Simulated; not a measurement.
The numbers below are computed, except where a source is named.
Exchange energies: the exact (Fock) value of the Kohn-Sham orbitals and density-functional approximations, as 100 (|E| - |E exact|)/|E exact|, negative where the magnitude is too small. Species: Zr4+ [Kr]; Fr4+ [Hg] 6p3; Xe [Xe]; Ge4+ [Ar] 3d10; Ce4+ [Xe]. Code: a radial shooting solver on a logarithmic mesh with Libxc functionals. Model: non-relativistic Kohn-Sham, exchange-only PBE, spin-polarised, spherical densities, point nucleus. Every spin shell is full or empty, so the densities are truly spherical. Functionals are evaluated on that one density, not self-consistently.

\begin{tabular}{lrrrrr}
functional & Zr4+ & Fr4+ & Xe & Ge4+ & Ce4+ \\ \hline
exact (hartree) & -109.411 & -393.230 & -178.978 & -76.2962 & -198.540 \\
LDA & -5.39 & -3.71 & -4.72 & -5.79 & -4.60 \\
B88 & +0.02 & +0.02 & +0.01 & +0.15 & +0.03 \\
RPBE & -0.22 & -0.26 & -0.26 & -0.05 & -0.25 \\
PW91 & -0.03 & 0.00 & -0.02 & +0.08 & 0.00 \\
B86b & 0.00 & -0.05 & -0.03 & +0.14 & -0.02 \\
EV93 & -0.14 & -0.57 & -0.38 & +0.25 & -0.39 \\
APBE & +0.35 & +0.19 & +0.28 & +0.52 & +0.28 \\
TPSS & -0.19 & -0.48 & -0.33 & +0.04 & -0.34 \\
SCAN & +0.22 & +0.01 & +0.14 & +0.28 & +0.13 \\
r2SCAN & -0.06 & -0.23 & -0.13 & +0.04 & -0.14 \\
MS2 & -0.49 & -0.70 & -0.62 & -0.34 & -0.62 \\
MVS & +0.03 & +0.04 & +0.05 & +0.09 & +0.05 \\
\end{tabular}

Timing: 5 timed runs behind this needed 0.22 to 0.44 s of wall time each (median 0.31 s), on one thread (processor not recorded).
